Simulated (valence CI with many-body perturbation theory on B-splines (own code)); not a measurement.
## Ra⁵⁷⁺: calculated level list

Computed by relativistic CI+MBPT: three valence electrons over a frozen Dirac-Fock core [Ar] 3d10, radial functions for each j: 11 s, 11 p, 10 d, 8 f, 5 g, 2 h, with the one-electron correlation potential Σ1, the two-electron term Σ2, the three-electron term Σ3, Breit, model QED; selected CI, second order for the rest, scaled by the run's own slope (own B-spline code, finite nucleus).

The last digits are not significant, and no measured levels were compared; by estimate large intervals hold to a few tenths of a per cent, small ones and those within an open d or f shell to about a per cent.

Levels 91 to 135 of 171, with energies above the lowest level, (4s^2 4p1/2) J=1/2. "Leading %" is the weight of the configuration and term that name the level; weights of strongly mixed levels are sums over their largest components and can fall short, so below about 35 % the name and the second component can differ from the true leading terms, or belong to a minority configuration. In the jj column 3d3/2^4 stands for four electrons in 3d with j = 3/2.

| No. | Configuration | Term | J | E (× 10³ cm⁻¹) | Leading % | Second component | g | Leading jj |
| --- | --- | --- | --- | --- | --- | --- | --- | --- |
| 91 | 4s4p4f | ²D | 3/2 | 9066.8 | 61 | 19 % 4s4p4f ⁴F | 0.792 | 4s 4p3/2 4f5/2 (83 %) |
| 92 | 4s4p4f | ²F | 7/2 | 9092.2 | 31 | 28 % 4s4p4f ²G | 1.043 | 4s 4p3/2 4f5/2 (56 %) |
| 93 | 4s4p4f | ²D | 3/2 | 9098.5 | 82 | 9 % 4s4d² ²P | 0.872 | 4s 4p3/2 4f7/2 (76 %) |
| 94 | 4s4p4f | ²G | 7/2 | 9142.4 | 33 | 31 % 4s4p4f ²F | 1.073 | 4s 4p3/2 4f7/2 (57 %) |
| 95 | 4s4p4f | ²G | 9/2 | 9150.5 | 80 | 12 % 4s4p4f ⁴G | 1.125 | 4s 4p3/2 4f7/2 (91 %) |
| 96 | 4s4p4f | ²D | 5/2 | 9175.1 | 54 | 12 % 4s4d² ⁴P | 1.215 | 4s 4p3/2 4f7/2 (74 %) |
| 97 | 4s4d² | ⁴F | 9/2 | 9263.8 | 41 | 34 % 4s4d² ²G | 1.215 | 4s 4d5/2^2 (69 %) |
| 98 | 4s4d² | ²D | 5/2 | 9296.9 | 42 | 24 % 4s4d² ⁴P | 1.261 | 4s 4d5/2^2 (71 %) |
| 99 | 4s4d² | ²P | 3/2 | 9351.0 | 46 | 37 % 4s4d² ²D | 1.069 | 4s 4d5/2^2 (88 %) |
| 100 | 4p4d² | ⁴G° | 5/2 | 9352.6 | 52 | 36 % 4p4d² ²F° | 0.744 | 4p1/2 4d3/2^2 (99 %) |
| 101 | 4s4d² | ²F | 7/2 | 9372.3 | 46 | 21 % 4s4d² ²G | 1.070 | 4s 4d5/2^2 (72 %) |
| 102 | 4s4d² | ²S | 1/2 | 9387.0 | 64 | 16 % 4s4d² ²P | 1.845 | 4s 4d5/2^2 (95 %) |
| 103 | 4p4d² | ²P° | 1/2 | 9535.0 | 45 | 39 % 4p4d² ⁴D° | 0.649 | 4p1/2 4d3/2^2 (99 %) |
| 104 | 4p4d² | ²D° | 3/2 | 9566.3 | 40 | 35 % 4p4d² ⁴F° | 0.779 | 4p1/2 4d3/2^2 (98 %) |
| 105 | 4p4d² | ⁴G° | 7/2 | 9792.7 | 49 | 13 % 4p4d² ²G° | 1.010 | 4p1/2 4d3/2 4d5/2 (90 %) |
| 106 | 4p4d² | ²D° | 5/2 | 9812.7 | 23 | 18 % 4p4d² ⁴F° | 1.042 | 4p1/2 4d3/2 4d5/2 (92 %) |
| 107 | 4p4d² | ²H° | 9/2 | 9817.4 | 46 | 24 % 4p4d² ²G° | 0.995 | 4p1/2 4d3/2 4d5/2 (79 %) |
| 108 | 4p4d² | ⁴D° | 3/2 | 9842.9 | 39 | 21 % 4p4d² ²D° | 1.137 | 4p1/2 4d3/2 4d5/2 (95 %) |
| 109 | 4p4d² | ⁴P° | 1/2 | 9862.0 | 50 | 28 % 4p4d² ⁴D° | 1.774 | 4p1/2 4d3/2 4d5/2 (100 %) |
| 110 | 4p²4d | ²D | 3/2 | 9870.9 | 34 | 25 % 4p²4d ⁴P | 1.147 | 4p3/2^2 4d3/2 (98 %) |
| 111 | 4p²4d | ⁴P | 1/2 | 9915.3 | 46 | 28 % 4p²4d ²P | 1.629 | 4p3/2^2 4d3/2 (96 %) |
| 112 | 4p²4d | ⁴D | 5/2 | 9918.0 | 26 | 21 % 4p²4d ²F | 1.176 | 4p3/2^2 4d3/2 (93 %) |
| 113 | 4p4d² | ²F° | 7/2 | 9957.0 | 24 | 19 % 4p4d² ²G° | 1.071 | 4p1/2 4d3/2 4d5/2 (65 %) |
| 114 | 4p²4d | ²F | 7/2 | 9957.9 | 45 | 26 % 4p²4d ²G | 1.102 | 4p3/2^2 4d3/2 (95 %) |
| 115 | 4p4d² | ⁴D° | 5/2 | 9969.1 | 14 | 14 % 4p4d² ⁴F° | 1.098 | 4p1/2 4d3/2 4d5/2 (75 %) |
| 116 | 4p²4f | ²G° | 7/2 | 9997.0 | 58 | 32 % 4p²4f ⁴G° | 0.926 | 4p1/2 4p3/2 4f5/2 (90 %) |
| 117 | 4p²4f | ⁴G° | 5/2 | 10014 | 44 | 24 % 4p²4f ²D° | 0.892 | 4p1/2 4p3/2 4f5/2 (93 %) |
| 118 | 4p4d² | ⁴D° | 3/2 | 10018 | 21 | 20 % 4p²4f ⁴F° | 1.061 | 4p1/2 4d3/2 4d5/2 (61 %) |
| 119 | 4p²4d | ²D | 3/2 | 10026 | 67 | 11 % 4p²4d ⁴D | 0.866 | 4p3/2^2 4d3/2 (95 %) |
| 120 | 4p²4f | ⁴F° | 3/2 | 10044 | 54 | 8 % 4p4d² ²P° | 0.760 | 4p1/2 4p3/2 4f5/2 (69 %) |
| 121 | 4p²4f | ²H° | 9/2 | 10071 | 30 | 28 % 4p²4f ⁴G° | 1.052 | 4p1/2 4p3/2 4f5/2 (64 %) |
| 122 | 4p²4f | ²F° | 5/2 | 10077 | 43 | 14 % 4p²4f ⁴F° | 1.014 | 4p1/2 4p3/2 4f5/2 (72 %) |
| 123 | 4p²4f | ⁴D° | 7/2 | 10100 | 47 | 17 % 4p²4f ⁴G° | 1.218 | 4p1/2 4p3/2 4f7/2 (69 %) |
| 124 | 4p²4f | ²D° | 3/2 | 10101 | 45 | 28 % 4p²4f ⁴D° | 1.023 | 4p1/2 4p3/2 4f5/2 (85 %) |
| 125 | 4p²4f | ²P° | 1/2 | 10116 | 61 | 36 % 4p²4f ⁴D° | 0.423 | 4p1/2 4p3/2 4f5/2 (96 %) |
| 126 | 4p²4f | ⁴F° | 9/2 | 10138 | 45 | 33 % 4p²4f ⁴G° | 1.227 | 4p1/2 4p3/2 4f7/2 (95 %) |
| 127 | 4p²4f | ²D° | 5/2 | 10158 | 48 | 37 % 4p²4f ⁴D° | 1.230 | 4p1/2 4p3/2 4f7/2 (92 %) |
| 128 | 4p²4f | ²H° | 11/2 | 10162 | 62 | 34 % 4p²4f ⁴G° | 1.146 | 4p1/2 4p3/2 4f7/2 (96 %) |
| 129 | 4p²4f | ²F° | 7/2 | 10163 | 57 | 9 % 4p²4f ²G° | 1.101 | 4p1/2 4p3/2 4f7/2 (84 %) |
| 130 | 4p²4f | ²G° | 9/2 | 10163 | 47 | 16 % 4p²4f ²H° | 1.107 | 4p1/2 4p3/2 4f7/2 (64 %) |
| 131 | 4p4d² | ⁴D° | 7/2 | 10178 | 21 | 20 % 4p²4f ²G° | 1.149 | 4p1/2 4p3/2 4f5/2 (35 %) |
| 132 | 4p²4d | ²F | 7/2 | 10222 | 52 | 37 % 4p²4d ⁴D | 1.234 | 4p3/2^2 4d5/2 (97 %) |
| 133 | 4p²4d | ⁴F | 9/2 | 10225 | 62 | 36 % 4p²4d ²G | 1.243 | 4p3/2^2 4d5/2 (98 %) |
| 134 | 4p²4f | ²P° | 3/2 | 10227 | 44 | 29 % 4p²4f ²D° | 1.183 | 4p1/2 4p3/2 4f7/2 (80 %) |
| 135 | 4p²4f | ²F° | 5/2 | 10235 | 39 | 22 % 4p²4f ²D° | 1.018 | 4p1/2 4p3/2 4f7/2 (83 %) |

Where two levels of one J and parity lie close, their mixing, g and order are uncertain.

Timing: the run behind this needed 86 s on one thread of Arm Neoverse V2. The host was shared with other jobs, which can slow a run.
